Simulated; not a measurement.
All-electron atom: Cf88+ in [Ne]. All-electron calculation, Dirac Kohn-Sham, BLYP, spin-unpolarised, spherical densities, finite nucleus; Fermi nuclear charge, rms radius 5.84 fm (estimated from 0.836 A^(1/3) + 0.57 fm). Program: a radial shooting solver on a logarithmic mesh with Libxc functionals.

Unscreened Slater integrals over Kohn-Sham orbitals (hartree). Large and small components are both included.

| integral | value |
|---|---|
| F0(2p3/2,2p3/2) | 17.835 |
| F2(2p3/2,2p3/2) | 8.4674 |
| F0(2p3/2,2p1/2) | 19.773 |
| G2(2p3/2,2p1/2) | 7.8917 |
| F0(2p3/2,2s1/2) | 17.780 |
| G1(2p3/2,2s1/2) | 10.084 |
| F0(2p3/2,1s1/2) | 24.383 |
| G1(2p3/2,1s1/2) | 3.7691 |
| F0(2p1/2,2p1/2) | 22.813 |
| F0(2p1/2,2s1/2) | 19.816 |
| G1(2p1/2,2s1/2) | 9.5104 |
| F0(2p1/2,1s1/2) | 32.366 |
| G1(2p1/2,1s1/2) | 4.8934 |
| F0(2s1/2,2s1/2) | 18.072 |
| F0(2s1/2,1s1/2) | 26.857 |
| G0(2s1/2,1s1/2) | 3.7635 |
| F0(1s1/2,1s1/2) | 77.948 |

Timing: the calculation behind this took 0.03 s of wall time on one thread (processor not recorded).
